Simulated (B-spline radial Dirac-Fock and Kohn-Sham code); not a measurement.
# EELS cross sections of the Os N6 edge

System: neutral osmium, [Xe] 4f14 5d6 6s2. The computed values come from a radial finite-basis atomic code: the first Born approximation with generalised oscillator strengths from a Dirac-Hartree-Slater potential (longitudinal and transverse terms; continuum final states only, so no white lines or fine structure). The edge is taken at 65.40 eV (orbital energy of the model).

Edge shape dσ/dE in barn per eV:

```
E − edge (eV)  100 kV, 20 mrad  100 kV, 100 mrad  300 kV, 100 mrad
            1              204               215               120
            3              225               238               133
            6              237               252               141
           10              240               260               144
           15              240               269               148
           20              239               279               152
           30              240               290               158
           40              263               316               174
           50              302               356               198
           65              370               424               239
           80              434               488               278
          100              490               547               313
          125              501               561               323
          150              473               536               310
          200              371               437               253
          250              270               335               194
          300              193               253               146
```

For the first setting the maximum lies 125 eV above the edge, a delayed edge: the centrifugal barrier keeps slow electrons of high angular momentum away from the core. The intensity 300 eV above the edge is 39 % of the maximum.
